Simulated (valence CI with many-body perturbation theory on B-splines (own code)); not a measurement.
Forbidden lines of Rf XXXIII

Method: valence CI with perturbative core correlation (CI+MBPT): four valence electrons over a frozen Dirac-Fock core [Xe] 4f14, radial functions for each j: 9 s, 9 p, 10 d, 8 f, 5 g, 3 h, 1 i, with the one-electron correlation potential Σ1, the two-electron term Σ2, the three-electron term Σ3, Breit, model QED; selected CI, second order for the rest (own B-spline code, finite nucleus).

The last digits are not significant, and no measured levels were compared; by estimate large intervals hold to a few tenths of a per cent, small ones and those within an open d or f shell to about a per cent. The list stops below the first excitations out of the core. Only levels of the ground parity were solved; by the run's estimate the other parity begins above the list, which can be wrong where configurations are misplaced.

Lines 1 to 50 of 113 in falling wavelength, among levels below 109.44 eV, chosen from the decays that carry over 1 % of a level's rate. Wavelengths and rates use the calculated energies. S is in atomic units (e²a₀⁴ for E2 and M2, e²a₀⁶ for E3), for M1 in squared Bohr magnetons. Weak lines are less certain than strong ones. Lines between different terms over intervals too small for the method are left out, as are lines whose strength nearly cancels. The highest levels of a list are the least certain.

Levels are named by their leading jj configuration (3d3/2^4 stands for four electrons in 3d with j = 3/2), which in mixed levels can hold well under half, so a name can repeat and another be missing. Letters in brackets count levels of one name in rising energy.

```tsv
λ vac (Å)	Upper	Lower	Type	A (s⁻¹)	S (a.u.)
14240	(5d3/2^3 5d5/2) J=3	(5d3/2^3 5d5/2) J=2	M1	3.58e+00	2.69e+00
11310	(5d3/2^2 5d5/2^2) J=6	(5d3/2^2 5d5/2^2) J=5	M1	4.66e+00	3.25e+00
8150	(5d3/2^3 5d5/2) J=3	(5d3/2^3 5d5/2) J=4	M1	1.37e+01	1.93e+00
2862	(5d3/2^3 5d5/2) J=2	(5d3/2^3 5d5/2) J=1	M1	5.38e+02	2.34e+00
2626	(5d3/2^2 5d5/2^2) J=2 [d]	(5d3/2^2 5d5/2^2) J=2 [c]	M1	4.35e+02	1.46e+00
1509	(5d3/2^2 5d5/2^2) J=2 [d]	(5d3/2^2 5d5/2^2) J=2 [b]	M1	2.60e+02	1.65e-01
1358	(5d3/2^2 5d5/2^2) J=4 [c]	(5d3/2^2 5d5/2^2) J=4 [a]	M1	5.72e+02	4.78e-01
1263	(5d3/2^2 5d5/2^2) J=2 [d]	(5d3/2^2 5d5/2^2) J=1	M1	1.22e+02	4.57e-02
1010	(5d3/2^2 5d5/2^2) J=2 [d]	(5d3/2^2 5d5/2^2) J=3 [a]	M1	4.80e+02	9.16e-02
861.3	(5d3/2^2 5d5/2^2) J=0 [b]	(5d3/2^2 5d5/2^2) J=1	M1	7.52e+03	1.78e-01
784.0	(5d3/2 5d5/2^3) J=3 [a]	(5d3/2^2 5d5/2^2) J=4 [c]	M1	4.31e+03	5.39e-01
766.9	(5d3/2 5d5/2^3) J=1 [b]	(5d3/2^2 5d5/2^2) J=0 [b]	M1	1.53e+04	7.66e-01
755.9	(5d3/2 5d5/2^3) J=2 [a]	(5d3/2^2 5d5/2^2) J=2 [d]	M1	3.48e+03	2.79e-01
728.0	(5d3/2 5d5/2^3) J=3 [b]	(5d3/2^2 5d5/2^2) J=2 [d]	M1	5.61e+03	5.61e-01
724.6	(5d3/2 5d5/2^3) J=3 [a]	(5d3/2^2 5d5/2^2) J=2 [c]	M1	3.58e+03	3.53e-01
659.0	(5d5/2^4) J=4	(5d3/2 5d5/2^3) J=3 [c]	M1	6.15e+03	5.88e-01
638.5	(5d3/2^2 5d5/2^2) J=2 [a]	(5d3/2^3 5d5/2) J=3	M1	3.72e+03	1.80e-01
611.1	(5d3/2^2 5d5/2^2) J=2 [a]	(5d3/2^3 5d5/2) J=2	M1	3.69e+04	1.56e+00
606.1	(5d3/2 5d5/2^3) J=3 [b]	(5d3/2^2 5d5/2^2) J=4 [c]	M1	1.99e+03	1.15e-01
604.7	(5d3/2^2 5d5/2^2) J=4 [a]	(5d3/2^3 5d5/2) J=3	M1	1.44e+04	1.06e+00
601.7	(5d3/2 5d5/2^3) J=3 [a]	(5d3/2^2 5d5/2^2) J=2 [b]	M1	5.00e+03	2.83e-01
597.6	(5d3/2 5d5/2^3) J=1 [b]	(5d3/2^2 5d5/2^2) J=2 [d]	M1	4.02e+04	9.54e-01
596.6	(5d3/2^2 5d5/2^2) J=3 [a]	(5d3/2^3 5d5/2) J=3	M1	7.94e+04	4.37e+00
594.2	(5d3/2 5d5/2^3) J=3 [a]	(5d3/2^2 5d5/2^2) J=4 [b]	M1	1.18e+04	6.41e-01
592.0	(5d3/2 5d5/2^3) J=3 [c]	(5d3/2^2 5d5/2^2) J=2 [d]	M1	1.45e+04	7.80e-01
587.8	(5d3/2 5d5/2^3) J=4 [a]	(5d3/2^2 5d5/2^2) J=3 [b]	M1	3.25e+03	2.20e-01
587.0	(5d3/2 5d5/2^3) J=2 [a]	(5d3/2^2 5d5/2^2) J=2 [c]	M1	9.02e+03	3.38e-01
583.4	(5d5/2^4) J=2	(5d3/2 5d5/2^3) J=3 [c]	M1	2.02e+04	7.42e-01
572.6	(5d3/2^2 5d5/2^2) J=3 [a]	(5d3/2^3 5d5/2) J=2	M1	5.66e+04	2.76e+00
570.0	(5d3/2 5d5/2^3) J=3 [b]	(5d3/2^2 5d5/2^2) J=2 [c]	M1	3.39e+03	1.63e-01
564.1	(5d3/2 5d5/2^3) J=1 [a]	(5d3/2^2 5d5/2^2) J=2 [b]	M1	1.17e+04	2.34e-01
562.9	(5d3/2^2 5d5/2^2) J=4 [a]	(5d3/2^3 5d5/2) J=4	M1	1.23e+05	7.33e+00
562.3	(5d3/2 5d5/2^3) J=2 [b]	(5d3/2^2 5d5/2^2) J=2 [d]	M1	7.06e+03	2.33e-01
561.4	(5d3/2^3 5d5/2) J=1	(5d3/2^4) J=0	M1	1.36e+05	2.68e+00
545.6	(5d5/2^4) J=4	(5d3/2 5d5/2^3) J=3 [b]	M1	1.90e+04	1.03e+00
541.4	(5d3/2 5d5/2^3) J=5	(5d3/2^2 5d5/2^2) J=4 [b]	M1	5.90e+04	3.82e+00
537.2	(5d3/2 5d5/2^3) J=4 [a]	(5d3/2^2 5d5/2^2) J=5	M1	1.25e+04	6.47e-01
525.9	(5d3/2 5d5/2^3) J=1 [a]	(5d3/2^2 5d5/2^2) J=1	M1	7.51e+04	1.21e+00
524.0	(5d3/2^2 5d5/2^2) J=5	(5d3/2^3 5d5/2) J=4	M1	6.82e+04	4.00e+00
514.1	(5d3/2^2 5d5/2^2) J=1	(5d3/2^3 5d5/2) J=2	M1	1.28e+05	1.94e+00
513.8	(5d3/2^2 5d5/2^2) J=3 [b]	(5d3/2^3 5d5/2) J=3	M1	1.94e+04	6.82e-01
511.2	(5d3/2 5d5/2^3) J=5	(5d3/2^2 5d5/2^2) J=6	M1	3.02e+04	1.65e+00
508.8	(5d3/2 5d5/2^3) J=3 [c]	(5d3/2^2 5d5/2^2) J=4 [c]	M1	7.34e+04	2.51e+00
507.3	(5d3/2 5d5/2^3) J=4 [a]	(5d3/2^2 5d5/2^2) J=3 [a]	M1	6.69e+04	2.91e+00
504.3	(5d3/2^2 5d5/2^2) J=4 [b]	(5d3/2^3 5d5/2) J=3	M1	2.75e+04	1.18e+00
504.1	(5d3/2 5d5/2^3) J=6	(5d3/2^2 5d5/2^2) J=6	M1	6.06e+04	3.74e+00
503.6	(5d3/2 5d5/2^3) J=2 [a]	(5d3/2^2 5d5/2^2) J=2 [b]	M1	6.56e+04	1.55e+00
503.6	(5d3/2^2 5d5/2^2) J=2 [a]	(5d3/2^3 5d5/2) J=1	M1	1.92e+05	4.54e+00
502.9	(5d3/2^2 5d5/2^2) J=0 [a]	(5d3/2^3 5d5/2) J=1	M1	3.18e+05	1.50e+00
502.6	(5d3/2 5d5/2^3) J=3 [a]	(5d3/2^2 5d5/2^2) J=3 [a]	M1	1.09e+05	3.60e+00
```

Cost: the calculation behind this took 2.6 min (wall time) on one thread of AMD EPYC 7R43 (Zen 3). The host was shared with other jobs.
